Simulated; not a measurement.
Values are calculated unless marked as measured or tabulated.
The mendelevium ion Md3+, 98 electrons, occupied as [Rn] 5f12. Level of theory: Dirac Kohn-Sham, PBEsol, spin-unpolarised, spherical densities, finite nucleus; open shells fill j = l - 1/2 first; Fermi nuclear charge, rms radius 5.89 fm (estimated from 0.836 A^(1/3) + 0.57 fm) (a radial shooting solver on a logarithmic mesh with Libxc functionals).

Unscreened Slater integrals over Kohn-Sham orbitals (eV). Large and small components are both included.

\begin{tabular}{lr}
integral & value \\ \hline
F0(5f7/2,5f7/2) & 23.567 \\
F2(5f7/2,5f7/2) & 11.648 \\
F4(5f7/2,5f7/2) & 7.5975 \\
F6(5f7/2,5f7/2) & 5.5772 \\
F0(5f7/2,5f5/2) & 23.916 \\
F2(5f7/2,5f5/2) & 11.829 \\
F4(5f7/2,5f5/2) & 7.7215 \\
G2(5f7/2,5f5/2) & 11.808 \\
G4(5f7/2,5f5/2) & 7.7102 \\
G6(5f7/2,5f5/2) & 5.6628 \\
F0(5f7/2,6p3/2) & 17.658 \\
F2(5f7/2,6p3/2) & 7.4146 \\
G2(5f7/2,6p3/2) & 4.4837 \\
G4(5f7/2,6p3/2) & 3.3537 \\
F0(5f7/2,6p1/2) & 20.001 \\
G4(5f7/2,6p1/2) & 4.8581 \\
F0(5f5/2,5f5/2) & 24.280 \\
F2(5f5/2,5f5/2) & 12.030 \\
F4(5f5/2,5f5/2) & 7.8611 \\
F0(5f5/2,6p3/2) & 17.787 \\
F2(5f5/2,6p3/2) & 7.3209 \\
G2(5f5/2,6p3/2) & 4.2500 \\
G4(5f5/2,6p3/2) & 3.2061 \\
F0(5f5/2,6p1/2) & 20.192 \\
G2(5f5/2,6p1/2) & 6.4742 \\
F0(6p3/2,6p3/2) & 15.332 \\
F2(6p3/2,6p3/2) & 8.4041 \\
F0(6p3/2,6p1/2) & 16.520 \\
G2(6p3/2,6p1/2) & 8.2192 \\
F0(6p1/2,6p1/2) & 18.192 \\
\end{tabular}

The calculation behind this took 0.19 s on one thread of Intel Xeon Platinum 8375C. The host was shared with other jobs.
